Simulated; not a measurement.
Values are calculated unless marked as measured or tabulated.
Exchange energies: the exact (Fock) value of the Kohn-Sham orbitals and density-functional approximations, in hartree. Species: Xe [Xe]; Cr+ [Ar] 3d5; Sc3+ [Ar]; Sn3+ [Kr] 4d10 5s1; Cu [Ar] 3d10 4s1. Code: a radial shooting solver on a logarithmic mesh with Libxc functionals. Model: non-relativistic Kohn-Sham, r2SCAN, spin-polarised, spherical densities, point nucleus; meta-GGA in the generalised Kohn-Sham scheme. Every spin shell is full or empty, so the densities are truly spherical. Functionals are evaluated on that one density, not self-consistently.

functional        Xe       Cr+      Sc3+      Sn3+        Cu
exact       -179.064  -47.5992  -37.3294  -158.092  -65.6179
LDA          -170.57   -44.471   -34.572   -150.34   -61.908
B88          -179.05   -47.694   -37.309   -158.08   -65.957
PBEsol       -175.05   -46.245   -36.093   -154.45   -64.109
PW91         -179.00   -47.657   -37.268   -158.02   -65.924
PW86         -178.61   -47.818   -37.445   -157.74   -66.041
B86b         -178.99   -47.716   -37.330   -158.03   -65.975
G96          -179.64   -47.778   -37.364   -158.59   -66.097
SCAN         -179.31   -47.784   -37.437   -158.34   -65.990
MS2          -177.94   -47.589   -37.316   -157.14   -65.656

Cost: 5 timed runs behind this needed 0.18 to 0.3 s of wall time each (median 0.29 s), on one thread (processor not recorded).
